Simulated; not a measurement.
# Ligand exchange: GaHCl2 + C2H6 → GaH2Cl + C2H5Cl

Species: GaHCl2 `[Cl][GaH][Cl]`, singlet; C2H6 (ethane) `CC`, singlet; GaH2Cl `[Cl][GaH2]`, singlet; C2H5Cl `CCCl`, singlet. The partners trade Cl for H: Ga–Cl and C–H bonds give way to Ga–H and C–Cl.

Shapes, held fixed at every level: PBE0-D4/def2-TZVP. Programs: an electronic-structure code. The zero-point and thermal change to 298 K, harmonic and unscaled (PBE0-D4/def2-TZVP), is -8.8 kJ/mol.

Estimate ΔH(298 K) of this reaction.

The highest level, CCSD(T)/def2-TZVPP, gives ΔH(298 K) = +170.1 kJ/mol; the levels span +157.2 to +181.5. The column of differences is taken from that level and isn't an error. No measured value is set beside it here. Relativity is left out for Ga. Outer-core shells of Ga are correlated, in sets that cover them unevenly. Core time is wall time times threads, on shared x86 and Arm servers, and rough.

```tsv
level	kind	ΔH(298 K) (kJ/mol)	less CCSD(T)/def2-TZVPP	core time (sum over the molecules)
SPW92/def2-TZVPP	LDA	+157.2	-12.9	6.1 s
r2SCAN-D4/def2-TZVPP	meta-GGA	+170.9	+0.8	26 s
B3LYP-D4/def2-TZVPP	global hybrid	+167.4	-2.7	18 s
wB97M-V/def2-TZVPP	range-separated hybrid	+166.6	-3.5	52 s
wB97X-V/def2-TZVPP	range-separated hybrid	+165.8	-4.3	36 s
CCSD/def2-SVP	coupled cluster or CI	+181.5	+11.4	–
CCSD(T)/def2-TZVPP	coupled cluster or CI	+170.1	0.0	67 s
```

Timing: 32 timed runs behind this (inputs of 4 to 8 atoms) needed 0.3 to 66 s of wall time each (median 2.6 s), on 2 to 4 threads of Arm Neoverse V1 or Arm Neoverse V2 (where recorded). For example: CCSD(T)/def2-SVP single point (4 runs), 0.35 to 1.9 s each; PBE0-D4/def2-TZVP vibrational analysis (4 runs), 6 to 66 s each. This isn't a like-for-like benchmark. Some hosts were shared, so the times are rough. The program was a development build.
